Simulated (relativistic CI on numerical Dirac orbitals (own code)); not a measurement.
Radial Dirac CI calculation of Cd.

Command:

```sh
python run_levels.py task.json out
```

Input:

```
atom Cd  Z=48  charge=0  electrons=48
nucleus A=114  rms_radius_fm=4.6087
hamiltonian dirac-coulomb  breit=on  qed=on  c_scale=0.8
orbitals kli  potential=per-configuration
slater_scale 1
correlation none
mixing on
grid step=0.0125 r_max=201.2
scf mixing=0.4 start=green max_iterations=150 tolerance=2e-08 node_fill=0.05
configurations
  [Kr] 4d10 5s2
  [Kr] 4d10 5s 5p
end
```

Output:

```
SCF 1: [Kr] 4d10 5s2
 iter      energy (Ha)   residual   last orbital (Ha)
    1     -5668.722502   1.11e+00     -0.47083
    2     -5672.499025   4.04e-01     -0.32098
    3     -5672.864796   1.93e-01     -0.31110
    4     -5672.946000   2.60e-02     -0.29844
    5     -5672.947469   1.84e-03     -0.29155
    6     -5672.947682   1.83e-03     -0.29323
    7     -5672.947559   6.46e-05     -0.29262
    8     -5672.947575   8.90e-05     -0.29261
    9     -5672.947568   6.66e-06     -0.29258
   10     -5672.947569   4.66e-08     -0.29258
   11     -5672.947569   1.03e-08     -0.29258
SCF 2: [Kr] 4d10 5s 5p
 iter      energy (Ha)   residual   last orbital (Ha)
    1     -5668.709506   1.10e+00     -0.20203
    2     -5672.370415   4.05e-01     -0.15021
    3     -5672.736490   1.93e-01     -0.15109
    4     -5672.817194   2.73e-02     -0.15048
    5     -5672.818406   2.12e-03     -0.14855
    6     -5672.818664   2.53e-03     -0.14957
    7     -5672.818514   1.94e-04     -0.14923
    8     -5672.818516   3.10e-05     -0.14919
    9     -5672.818513   7.09e-06     -0.14919
   10     -5672.818514   2.16e-07     -0.14919
   11     -5672.818514   3.59e-08     -0.14919
   12     -5672.818514   1.16e-09     -0.14919
orbital energies (Ha): 3d3/2 -14.6999  3d5/2 -14.3006  4s -4.1472  4p1/2 -2.8197  4p3/2 -2.4753  4d3/2 -0.5237  4d5/2 -0.4850  5s -0.2926
configuration averages (Ha): Dirac-Coulomb, Breit, QED
  5s2                          -5672.947569    6.122726    3.121106
  5s 5p                        -5672.818514    6.122521    3.120681
levels: no., configuration, term, J, E (cm-1), weight
   1 5s2                    1S   0                0.0  1.00
   2 5s 5p                  3P*  0            21306.3  1.00
   3 5s 5p                  3P*  1            22236.3  1.00
   4 5s 5p                  3P*  2            24066.2  1.00
   5 5s 5p                  1P*  1            43294.6  1.00
lowest total energy -5663.703737 Ha
end: converged
```

Against the reference input this run has: speed of light × 0.8. The reference run ends at -5586.891226 Ha with Breit and QED terms. With a changed speed of light or nuclear radius the levels are not those of the real ion, and the QED model is not rescaled.

With so few configurations and no correlation, terms lie too far apart (by 10 to 50 % or more near neutrality), their order can be wrong, and levels of other configurations are missing.
